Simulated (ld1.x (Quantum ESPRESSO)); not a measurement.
**revPBE TM semilocal dataset for neptunium (Np), scalar-relativistic all-electron reference.**

The input file (ld1.x (Quantum ESPRESSO) 7.5):

```
&input
   title='Np', zed=93., rel=1, dft='REVPBE', iswitch=3,
   config='[Rn] 5f4 6d1 7s2 7p0',
   nld=4, rlderiv=2.95, eminld=-6.0, emaxld=5.0, deld=0.02
 /
 &inputp
   pseudotype=1, tm=.true., lloc=2,
   nlcc=.true., rcore=1.15,
   file_pseudopw='Np.pp', file_wfcaegen='ae.wfc', file_wfcncgen='nc.wfc'
 /
4
6S  1  0   2.00   0.00  1.80  1.80  0.0
6P  2  1   6.00   0.00  2.10  2.10  0.0
5F  4  3   4.00   0.00  1.80  1.80  0.0
6D  3  2   1.00   0.00  2.70  2.70  0.0
 &test
   configts(1)='5f4 6s2 6p6 6d1 7s2 7p0'
 /
```

Command:

```bash
ld1.x < Np.in > Np.out
```

The program printed (shortened: banner, matrices, multipoles, cross overlaps and the repeated all-electron block are left out):

```
Program LD1 v.7.5
     --------------------------- All-electron run ----------------------------

     Np
     scalar relativistic calculation

     atomic number is 93.00
     dft =REVPBE   lsd =0 sic =0 latt =0  beta=0.20 tr2=1.0E-14
     Exchange-correlation= REVPBE
                           (   1   4   4   4   0   0   0)
     mesh =1293 r(mesh) = 101.23054 a.u. xmin = -7.00 dx = 0.01250
     1 Ry =  13.60569312 eV, c = 137.03599908

     n l     nl                  e(Ry)          e(Ha)          e(eV)
     1 0     1S 1( 2.00)     -8763.4439     -4381.7220   -119232.7286
     2 0     2S 1( 2.00)     -1645.3917      -822.6958    -22386.6942
     2 1     2P 1( 6.00)     -1360.5636      -680.2818    -18511.4112
     3 0     3S 1( 2.00)      -416.9841      -208.4920     -5673.3577
     3 1     3P 1( 6.00)      -338.1811      -169.0906     -4601.1885
     4 0     4S 1( 2.00)      -107.0320       -53.5160     -1456.2451
     4 1     4P 1( 6.00)       -81.3196       -40.6598     -1106.4095
     3 2     3D 1(10.00)      -271.2668      -135.6334     -3690.7723
     5 0     5S 1( 2.00)       -23.9578       -11.9789      -325.9625
     5 1     5P 1( 6.00)       -15.9742        -7.9871      -217.3406
     4 2     4D 1(10.00)       -55.9303       -27.9651      -760.9700
     6 0     6S 1( 2.00)        -3.6696        -1.8348       -49.9269
     5 2     5D 1(10.00)        -7.6910        -3.8455      -104.6411
     4 3     4F 1(14.00)       -29.1624       -14.5812      -396.7744
     6 1     6P 1( 6.00)        -1.7619        -0.8810       -23.9725
     5 3     5F 1( 4.00)        -0.3123        -0.1562        -4.2491
     6 2     6D 1( 1.00)        -0.1629        -0.0815        -2.2168
     7 0     7S 1( 2.00)        -0.3123        -0.1561        -4.2488
     7 1     7P 1( 0.00)        -0.0821        -0.0411        -1.1171

     final scf error:  1.0E-15 reached in  34 iterations

     Etot =  -57535.740455 Ry,  -28767.870227 Ha, -782813.628232 eV

     Ekin =   68085.639040 Ry,   34042.819520 Ha,  926352.310860 eV
     Encl = -146023.430043 Ry,  -73011.715022 Ha,-1986749.977936 eV
     Eh   =   21365.472090 Ry,   10682.736045 Ha,  290692.056685 eV
     Exc  =    -963.421541 Ry,    -481.710771 Ha,  -13108.017840 eV

     normalization and overlap integrals

     s(1S/1S) =  1.000000  <r> =   0.0134  <r2> =    0.0003  r(max) =   0.0080
     s(2S/2S) =  1.000000  <r> =   0.0563  <r2> =    0.0038  r(max) =   0.0476
     s(2P/2P) =  1.000000  <r> =   0.0527  <r2> =    0.0034  r(max) =   0.0410
     s(3S/3S) =  1.000000  <r> =   0.1454  <r2> =    0.0242  r(max) =   0.1343
     s(3P/3P) =  1.000000  <r> =   0.1500  <r2> =    0.0261  r(max) =   0.1377
     s(4S/4S) =  1.000000  <r> =   0.3145  <r2> =    0.1116  r(max) =   0.2989
     s(4P/4P) =  1.000000  <r> =   0.3394  <r2> =    0.1307  r(max) =   0.3222
     s(3D/3D) =  1.000000  <r> =   0.1365  <r2> =    0.0218  r(max) =   0.1127
     s(5S/5S) =  1.000000  <r> =   0.6526  <r2> =    0.4758  r(max) =   0.6172
     s(5P/5P) =  1.000000  <r> =   0.7355  <r2> =    0.6068  r(max) =   0.6907
     s(4D/4D) =  1.000000  <r> =   0.3520  <r2> =    0.1425  r(max) =   0.3222
     s(6S/6S) =  1.000000  <r> =   1.4361  <r2> =    2.3035  r(max) =   1.3230
     s(5D/5D) =  1.000000  <r> =   0.8615  <r2> =    0.8425  r(max) =   0.7826
     s(4F/4F) =  1.000000  <r> =   0.3473  <r2> =    0.1411  r(max) =   0.2808
     s(6P/6P) =  1.000000  <r> =   1.7802  <r2> =    3.5698  r(max) =   1.5760
     s(5F/5F) =  1.000000  <r> =   1.4102  <r2> =    2.5021  r(max) =   1.0176
     s(6D/6D) =  1.000000  <r> =   3.2564  <r2> =   12.8625  r(max) =   2.3511
     s(7S/7S) =  1.000000  <r> =   4.0072  <r2> =   18.1949  r(max) =   3.4209
     s(7P/7P) =  1.000000  <r> =   6.2089  <r2> =   44.6258  r(max) =   4.9155

     ------------------------ End of All-electron run ------------------------

     --------------------- Generating NC pseudopotential ---------------------

      Generating local pot.: lloc=2, matching radius rcloc =   2.7000

      Computing core charge for nlcc:

       r > 1.15 : true rho core
       r < 1.15 : rho core = a sin(br)/r    a=  18.43  b=   2.34

      Integrated core pseudo-charge :  13.50

      Wfc   6S  rcut= 1.808  Using Troullier-Martins method

      Wfc   6P  rcut= 2.101  Using Troullier-Martins method

      Wfc   5F  rcut= 1.808  Using Troullier-Martins method

     ------------------- End of pseudopotential generation -------------------

     Computing logarithmic derivative in   2.96290

       Warning: n=3, l=1 expected 1 nodes, found 0
       Setting wfc to zero for this iteration
       (This warning will only be printed once per wavefunction)

     Computing logarithmic derivative in   2.96290
     Computing the partial wave expansion
     R is outside the sphere for l=    0 j= 0.00
     R is outside the sphere for l=    1 j= 0.00
       no projector for channel:   2
     R is outside the sphere for l=    3 j= 0.00

     ---------------------- Testing the pseudopotential ----------------------

     Np
     scalar relativistic calculation

     atomic number is 93.00   valence charge is 15.00
     dft =REVPBE   lsd =0 sic =0 latt =0  beta=0.20 tr2=1.0E-14
     mesh =1293 r(mesh) = 101.23054 xmin = -7.00 dx = 0.01250

     n l     nl             e AE (Ry)        e PS (Ry)    De AE-PS (Ry)
     4 3     5F   1( 4.00)       -0.31230       -0.31230       -0.00000
     1 0     6S   1( 2.00)       -3.66956       -3.66957        0.00001
     2 1     6P   1( 6.00)       -1.76194       -1.76195        0.00001
     3 2     6D   1( 1.00)       -0.16293       -0.16293       -0.00000
     2 0     7S   1( 2.00)       -0.31228       -0.32883        0.01655  !
     3 1     7P   1( 0.00)       -0.08211       -0.08211        0.00000

     eps = 6.0E-15  iter = 14

     Etot =  -57535.740455 Ry,  -28767.870227 Ha, -782813.628232 eV
     Etotps =  -143.927405 Ry,     -71.963703 Ha,   -1958.232105 eV

     Ekin =      61.533944 Ry,      30.766972 Ha,     837.211964 eV
     Encl =    -231.193254 Ry,    -115.596627 Ha,   -3145.544461 eV
     Ehrt =     105.167667 Ry,      52.583834 Ha,    1430.879007 eV
     Ecxc =     -40.054976 Ry,     -20.027488 Ha,    -544.975715 eV
     (Ecc =     -21.630130 Ry,     -10.815065 Ha,    -294.292904 eV)
     Epseu=     -39.380787 Ry,     -19.690393 Ha,    -535.802900 eV

     ---------------------- End of pseudopotential test ----------------------
```

ld1.x takes every shell without a wave as core, so the model core holds the 7s electrons as well and exchange and correlation see them twice. This cancels in the reference configuration, but the file is broken for other ones, and its errors say nothing about a proper core correction.

Generation and configuration tests took about 3.7 s on one core of a shared server CPU.
